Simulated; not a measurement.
All-electron atom: Lr44+ in [Kr] 4d10 4f12 6p1 (not the ground configuration). All-electron calculation, scalar-relativistic Kohn-Sham, BLYP, spin-polarised, spherical densities, point nucleus; open shells are filled with parallel spins first (spin-orbit coupling, left out, can overturn this in heavy ions). Program: a radial shooting solver on a logarithmic mesh with Libxc functionals.

Unscreened Slater integrals over Kohn-Sham orbitals (eV). They are taken over the spin-up orbitals.

| integral | value |
|---|---|
| F0(6p,6p) | 29.388 |
| F2(6p,6p) | 15.671 |
| F0(6p,4f) | 38.642 |
| F2(6p,4f) | 8.9445 |
| G2(6p,4f) | 1.9786 |
| G4(6p,4f) | 2.0629 |
| F0(6p,4d) | 38.358 |
| F2(6p,4d) | 9.3270 |
| G1(6p,4d) | 1.9767 |
| G3(6p,4d) | 2.2092 |
| F0(6p,4p) | 38.457 |
| F2(6p,4p) | 9.2133 |
| G0(6p,4p) | 1.5071 |
| G2(6p,4p) | 2.1440 |
| F0(4f,4f) | 90.530 |
| F2(4f,4f) | 48.073 |
| F4(4f,4f) | 31.400 |
| F6(4f,4f) | 22.983 |
| F0(4f,4d) | 86.511 |
| F2(4f,4d) | 43.106 |
| F4(4f,4d) | 27.983 |
| G1(4f,4d) | 44.713 |
| G3(4f,4d) | 30.672 |
| G5(4f,4d) | 22.480 |
| F0(4f,4p) | 87.322 |
| F2(4f,4p) | 44.156 |
| G2(4f,4p) | 35.601 |
| G4(4f,4p) | 25.967 |
| F0(4d,4d) | 84.379 |
| F2(4d,4d) | 43.007 |
| F4(4d,4d) | 29.201 |
| F0(4d,4p) | 85.018 |
| F2(4d,4p) | 43.560 |
| G1(4d,4p) | 54.608 |
| G3(4d,4p) | 34.786 |
| F0(4p,4p) | 85.886 |
| F2(4p,4p) | 44.674 |

Derived for the open shells (J is the average intra-shell exchange parameter used in DFT+U). 4f: F4/F2 = 0.653, F6/F2 = 0.478, J = (286 F2 + 195 F4 + 250 F6)/6435 = 3.981 eV. 6p: J = F2/5 = 3.134 eV.

The calculation behind this took 0.28 s of wall time on one thread (processor not recorded).
